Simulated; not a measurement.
Reaction (formal exchange of groups at a B–F bond): `CC(N)BF` + CH₄ → `CBC(C)N` + H–F

Computed with an electronic-structure code on PBE0-D4/def2-TZVP structures; ΔE is electronic, products minus reactants. CCSD(T)/CBS is the MP2 limit (def2-TZVPP, def2-QZVPP) plus CCSD(T) − MP2 in def2-TZVPP, frozen cores. This one scheme is used for every species. Functionals use def2-TZVPP. B3LYP here is the variant with VWN-RPA as its local correlation; programs differ in this. Each species was taken in one conformer, which may not be the lowest.

| level | ΔE (kJ/mol) | difference from CCSD(T)/CBS |
| --- | --- | --- |
| PBE-D4 | 144.3 | 1.1 |
| r2SCAN-D4 | 152.5 | 9.3 |
| PBE0-D4 | 143.5 | 0.3 |
| B3LYP-D4 | 153.4 | 10.2 |
| ωB97X-V | 151.1 | 7.9 |
| ωB97M-V | 150.3 | 7.1 |
| B2PLYP | 156.5 | 13.3 |
| PBE | 148.8 | 5.6 |
| r2SCAN | 153.9 | 10.7 |
| PBE0 | 147.5 | 4.3 |
| B3LYP | 160.4 | 17.2 |
| HF/def2-TZVPP | 168.4 | 25.2 |
| MP2/def2-TZVPP | 144.7 | 1.5 |
| SCS-MP2/def2-TZVPP | 150.3 | 7.1 |
| CCSD/def2-TZVPP | 149.1 | 5.9 |
| CCSD(T)/def2-TZVPP | 147.5 | 4.3 |
| HF/def2-QZVPP | 168.4 | 25.2 |
| MP2/def2-QZVPP | 142.2 | -1.0 |
| SCS-MP2/def2-QZVPP | 147.9 | 4.7 |
| HF/CBS(def2) | 168.4 | 25.2 |
| MP2/CBS(def2) | 140.4 | -2.8 |
| CCSD/CBS(def2) | 144.8 | 1.6 |
| CCSD(T)/CBS | 143.2 | 0 |

Largest T1 diagnostic among the species: 0.011.

In def2-TZVPP, CCSD(T) changes the Hartree–Fock value by −20.9 kJ/mol (the triples alone add −1.6 kJ/mol) and MP2 changes it by −23.7 kJ/mol. The D4 term adds −7.0 kJ/mol with B3LYP and −4.0 kJ/mol with PBE0; it sums over pairs of atoms, weighted by their polarisabilities, and B3LYP, whose exchange is more repulsive, gets the larger term.

CCSD(T)/CBS has its own doubt, a few kJ/mol and more with outer-core shells, so smaller differences from it don't rank the levels.

Wall times of runs on species here (2 to 15 atoms): B97M-V/def2-TZVPP single point (2 runs), 0.45 to 1 s each on 2 threads; B3LYP-D4/def2-TZVPP single point (4 runs), 0.25 to 6 s each on 2 to 4 threads; wB97X-V/def2-TZVPP single point (4 runs), 0.4 to 9.5 s each on 2 to 4 threads; CCSD(T)/def2-TZVPP single point (4 runs), 0.25 s to 15 min each on 2 to 4 threads. The processor was Arm Neoverse V1 (where recorded). Some hosts were shared, so the times are rough. The program was a development build.
